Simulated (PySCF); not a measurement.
## Small edits and their spectra

Starting compound: SMILES CNC(=O)C/C=C\[SiH3], C₅H₁₁NOSi.

1H NMR (400 MHz, computed): δ 7.11 (m, 1H), 5.85 (m, 1H), 4.84 (br, 1H), 4.23 (d, 3H), 3.03 (d, 3H), 3.02 (d, 2H). 13C{1H} NMR (computed): δ 168.4 (C), 161.2 (CH), 122.4 (CH), 48.7 (CH2), 26.6 (CH3).

Computational details: σ from GIAO-PBE0/pcSseg-1, geometry from GFN2-xTB, in PySCF 2.14 (no solvent, averaged over atoms made equivalent by symmetry, fast rotation or ring inversion, one conformer, no relativistic terms).

Referencing at the same level of theory: 1H (σref 31.72), 13C (σref 186.93) against TMS. Where no couplings were computed, multiplicities follow the n + 1 count of equivalent neighbours, and m marks all less simple cases (inequivalent or close neighbours, rings, F or P nearby). Acid and N–H amide carbonyl carbons lie up to 10 ppm further downfield in solution (hydrogen bonding). Shifts are as computed. Against solution values, carbons near 30 ppm lie about +3 ppm off and those near 130 ppm about +5 ppm. Of 1309 compounds with measured shifts, 239 miss one by over three times the rms of a fit or turn the order of signals round; such compounds aren't used in these exercises. OH and NH positions are gas-phase values without hydrogen bonding to other molecules.

Q: What are the spectra after this edit: ring closed by a new C-C bond, giving `O=C1CC=C([SiH3])CN1`?

A: 1H NMR (400 MHz, computed): δ 6.85 (t, 1H), 4.73 (br, 1H), 4.22 (s, 3H), 4.03 (m, 2H), 2.93 (m, 2H). 13C{1H} NMR (computed): δ 169.5 (C), 150.8 (CH), 137.2 (C), 48.3 (CH2), 40.4 (CH2).

Q: What are the spectra after this edit: H on C replaced by CH3, giving `CNC(=O)[C@@H](C)/C=C/[SiH3]`?

A: 1H NMR (400 MHz, computed): δ 6.36 (m, 1H), 5.92 (m, 1H), 4.92 (br, 1H), 4.19 (d, 3H), 3.06 (d, 3H), 2.79 (m, 1H), 1.27 (d, 3H). 13C{1H} NMR (computed): δ 170.9 (C), 165.6 (CH), 127.5 (CH), 53.9 (CH), 26.8 (CH3), 17.1 (CH3).

Time and hardware: 3 timed runs behind this (PBE0/pcSseg-1 NMR shielding; inputs of 17 to 22 atoms) took 37 to 91 s of wall time each, on one thread of Arm Neoverse N1 or Arm Neoverse V1. The hosts were shared with other jobs, which can slow a run.
